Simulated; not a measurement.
Input (CAM-B3LYP/def2-TZVPD):

Input:
```yaml
crystal:
  periodic: [false, false, false]
  atoms:
    - {symbol: Si, position_ang: [-0.87920555, -0.78195471, 1.06171613]}
    - {symbol: H, position_ang: [-1.89911641, -1.21899959, 0.01694135]}
    - {symbol: Br, position_ang: [0.40594269, 0.34761045, -0.42517049]}
basis:
  gaussian:
    orbitals: def2-TZVPD
hamiltonian:
  xc: {name: CAM-B3LYP}
magnetization: {spin_polarized: true, initial_magnetization: 2}
```

Output:

```
WARN dft: RAYON_NUM_THREADS=1 ignored (pool sized by the plan → 1); use --threads N
Functional definition: CAM-B3LYP
integrals: 0.04 GiB planned
791 factors; their error is unknown
integrals: 0.08 GiB planned
205 factors; integrals over basis functions are off by at most 1.9e-4 eV
mean field: 0.63 GiB planned
mean field evaluation 1: about -77941.3139 eV, gradient 6.6e0 eV
mean field evaluation 2: about -77941.6098 eV, gradient 2.9e0 eV
mean field evaluation 4: about -77941.6970 eV, gradient 6.3e-1 eV
mean field evaluation 8: about -77941.7074 eV, gradient 4.1e-2 eV
mean field evaluation 16: about -77941.9516 eV, gradient 4.6e-4 eV
mean field -77941.95159620 eV, -2864.3138902080 hartree, gradient 8.4e-5 eV, S^2 2.006016; 0 other end points of the search recorded, 0 dependent functions left out
reference -77941.95169782 eV, -2864.3138939424 hartree; 26, 24 occupied and 83, 85 virtual orbitals, 791 factors
Total energy: -77941.95169782 eV, -2864.3138939424 hartree
```
